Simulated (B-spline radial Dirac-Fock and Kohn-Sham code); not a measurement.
# The free seaborgium atom: differential elastic cross section for positrons at 15 keV

These are calculated numbers from a radial B-spline solver; the model is relativistic (Dirac) partial waves in the static field of the Dirac-Fock atom, without polarisation or absorption potentials.

| θ (°) | dσ/dΩ (a₀²/sr) |
| --- | --- |
| 5 | 20.9 |
| 10 | 2.73 |
| 15 | 0.830 |
| 20 | 0.348 |
| 25 | 0.172 |
| 30 | 0.0961 |
| 35 | 0.0590 |
| 40 | 0.0389 |
| 45 | 0.0270 |
| 50 | 0.0195 |
| 55 | 0.0145 |
| 60 | 0.0111 |
| 65 | 0.00872 |
| 70 | 0.00697 |
| 75 | 0.00567 |
| 80 | 0.00469 |
| 85 | 0.00394 |
| 90 | 0.00335 |
| 95 | 0.00289 |
| 100 | 0.00252 |
| 105 | 0.00222 |
| 110 | 0.00198 |
| 115 | 0.00178 |
| 120 | 0.00161 |
| 125 | 0.00148 |
| 130 | 0.00137 |
| 135 | 0.00128 |
| 140 | 0.00120 |
| 145 | 0.00114 |
| 150 | 0.00108 |
| 155 | 0.00104 |
| 160 | 0.00101 |
| 165 | 0.000986 |
| 170 | 0.000968 |
| 175 | 0.000958 |

The total elastic cross section is 3.11 a₀², the first transport cross section 0.0689 a₀² and the second, weighted with (3/2) sin²θ, 0.148 a₀². The mean deflection is ⟨1 − cos θ⟩ = 0.0222, and 0.36 % of the collisions scatter beyond 90°.
